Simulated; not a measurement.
The numbers below are computed, except where a source is named.
Ionisation ladder of antimony, from Sb44+ to Sb50+. Each ion is in the ground configuration listed by NIST, and IE = E(next ion) - E(this ion), with E = 0 for the bare nucleus. Level of theory: scalar-relativistic Kohn-Sham, exchange-only LDA, spin-polarised, spherical densities, point nucleus; open shells are filled with parallel spins first (spin-orbit coupling, left out, can overturn this in heavy ions) (a radial shooting solver on a logarithmic mesh with Libxc functionals).

species,configuration,"IE, Delta-SCF (eV)",<r> HOMO (bohr),"IE, NIST (eV)",kind,error (eV)
Sb44+,[He] 2s2 2p3,7503.1,0.102,7390,theory,+113.1
Sb45+,[He] 2s2 2p2,7724.2,0.101,7887,theory,-162.8
Sb46+,[He] 2s2 2p1,7941.5,0.100,8140,theory,-198.5
Sb47+,[He] 2s2,8457.2,0.116,8455,theory,+2.2
Sb48+,[He] 2s1,8671.2,0.115,8669.5,theory,+1.7
Sb49+,[He],35731,0.0283,35710.0,theory,+21.2
Sb50+,1s1,36643,0.0280,36668.2,theory,-25.5

Reference values: NIST Atomic Spectra Database (exp. = measured, semi-emp. = semi-empirical, theory = theoretical value adopted there). The ionisation energy per charge of the ion left behind rises most, in proportion, at Sb49+ ([He]), from 176.96 to 714.63 eV. Open shells are spherical and high-spin; term and fine-structure splittings are not resolved. Spin-orbit splitting is averaged out at the scalar-relativistic level. Nuclear size, the Breit interaction and QED, all absent here, shift the 1s and 2s values of heavy ions.

Cost: 7 timed runs behind this needed 0.02 to 0.06 s of wall time each (median 0.04 s), on one thread (processor not recorded).
